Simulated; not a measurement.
A set of 12 reactions (substitution), with CCSD(T)/CBS values in kJ/mol:

| reaction | ΔE |
| --- | --- |
| `C=[CH][Al]([OH])[OH]` + `[CH3][Zn][NH2]` → `C=C[NH][Zn][CH3]` + `[OH][AlH][OH]` | 40.0 |
| `CCCCCS` + `N=CBO` → `OB/C=N/CS` + `CCCC` | 21.7 |
| `CCCCCS` + CH₃OH → `CCCCOC` + CH₃SH | 32.2 |
| `C/N=C(/O)C#N` + H–F → `C/N=C(/O)F` + `C#N` | 27.2 |
| `CC(=O)CC(=O)CC(C)C` + HCl → `CC(C)Cl` + `CC(=O)CC(C)=O` | 10.6 |
| `CCC(CC)CC` + `NBN` → `CCNBN` + `CCCCC` | 29.5 |
| `CC[O][Hf]([Cl])([N](C)C)[N](C)C` + `[OH][Sc]([OH])[Cl]` → `C[O][Sc]([OH])[Cl]` + `C[O][Hf]([Cl])([N](C)C)[N](C)C` | 65.4 |
| `CC(C)[NH][AlH2]` + `C[SiH](O)Cl` → `CO[SiH](C)Cl` + `CC[NH][AlH2]` | 66.4 |
| `CCCC(C(C)=O)C(C)=O` + `C[CH2][Ge][OH]` → `C[CH2][Ge][O]C` + `CCC(C(C)=O)C(C)=O` | 51.1 |
| `C=[CH][Ga]([NH2])[SiH3]` + HCl → `C=CCl` + `[NH2][GaH][SiH3]` | 57.2 |
| `[CH3][GeH]([CH3])[CH3]` + `C[CH2][Mg][OH]` → `C[CH2][Mg][O]C` + `[CH3][GeH2][CH3]` | 91.2 |
| `O=CO` + `O[SiH2]S` → `O=CS[SiH2]O` + H₂O | 19.3 |

Isolated molecules relaxed with PBE0-D4/def2-TZVP; ΔE leaves out vibrations. CCSD(T)/CBS is the MP2 limit (def2-TZVPP, def2-QZVPP) plus CCSD(T) − MP2 in def2-TZVPP, frozen cores. This one scheme is used for every species. Double bonds are as drawn, so ΔE can hold a change between cis and trans. Functionals use def2-TZVPP. B3LYP here is the variant with VWN-RPA as its local correlation; programs differ in this. Elements past krypton have def2 core potentials. For Ga, Ge, Hf, Mg, Sc outer-core shells are correlated without core-valence functions, which leaves a few kJ/mol of doubt a bond. Scalar relativity is left out up to krypton. Each species was taken in one conformer, which may not be the lowest.

Task: Give the mean, mean absolute and largest difference (level minus CCSD(T)/CBS, kJ/mol) for: PBE-D4, ωB97X-V, ωB97M-V, B2PLYP, PBE, r2SCAN, B3LYP, HF/def2-TZVPP, CCSD/def2-TZVPP, MP2/def2-QZVPP, SCS-MP2/def2-QZVPP, HF/CBS(def2), MP2/CBS(def2), CCSD/CBS(def2). (Best estimate.)

Result: Computed: 
```json
{"level": "PBE-D4", "mean": "-6.9", "mean absolute": "7.2", "largest": "-15.8"}
{"level": "ωB97X-V", "mean": "-5.5", "mean absolute": "7.9", "largest": "-17.8"}
{"level": "ωB97M-V", "mean": "-3.3", "mean absolute": "5.0", "largest": "-15.6"}
{"level": "B2PLYP", "mean": "-6.8", "mean absolute": "8.5", "largest": "-10.3"}
{"level": "PBE", "mean": "-9.9", "mean absolute": "11.1", "largest": "-20.0"}
{"level": "r2SCAN", "mean": "-7.3", "mean absolute": "8.5", "largest": "-14.5"}
{"level": "B3LYP", "mean": "-12.1", "mean absolute": "14.6", "largest": "-17.3"}
{"level": "HF/def2-TZVPP", "mean": "-12.8", "mean absolute": "18.6", "largest": "-35.5"}
{"level": "CCSD/def2-TZVPP", "mean": "-1.2", "mean absolute": "3.9", "largest": "12.4"}
{"level": "MP2/def2-QZVPP", "mean": "3.3", "mean absolute": "4.0", "largest": "9.7"}
{"level": "SCS-MP2/def2-QZVPP", "mean": "-1.0", "mean absolute": "1.9", "largest": "-3.7"}
{"level": "HF/CBS(def2)", "mean": "-13.3", "mean absolute": "19.0", "largest": "-35.0"}
{"level": "MP2/CBS(def2)", "mean": "3.6", "mean absolute": "4.5", "largest": "11.4"}
{"level": "CCSD/CBS(def2)", "mean": "-0.8", "mean absolute": "1.8", "largest": "5.7"}
```

The largest T1 diagnostic in the set is 0.016, for `O=CO` (customary mark 0.02).

CCSD(T)/CBS is a level of theory with its own doubt, and the functionals carry their triple-zeta basis error, so these figures describe this set and don't rank the functionals.

Wall times of runs on species here (2 to 28 atoms): PBE-D4/def2-TZVPP single point (46 runs), 0.2 to 15 s each on 2 to 11 threads, plus one NVIDIA H100 GPU for 11 of the runs; B97M-V/def2-TZVPP single point (40 runs), 0.45 to 26 s each on 2 to 11 threads, plus one NVIDIA H100 GPU for 10 of the runs; wB97M-V/def2-TZVPP single point (46 runs), 0.55 to 19 s each on 2 to 11 threads, plus one NVIDIA H100 GPU for 11 of the runs; MP2/def2-QZVPP single point (34 runs), 3.5 to 49 s each on 2 to 11 threads, plus one NVIDIA H100 GPU for 12 of the runs; PBE0-D4/def2-TZVP relaxation (46 runs), 0.65 s to 5.1 min each on 2 to 11 threads, plus one NVIDIA H100 GPU for 11 of the runs; PBE0-D4/def2-TZVP vibrational analysis (31 runs), 0.8 s to 4.3 min each on 2 to 8 threads, plus one NVIDIA H100 GPU for one of the runs. They ran on various AMD EPYC, Arm Neoverse and Intel Xeon processors (where recorded). Some hosts and some GPUs were shared with other jobs. The program was a development build.
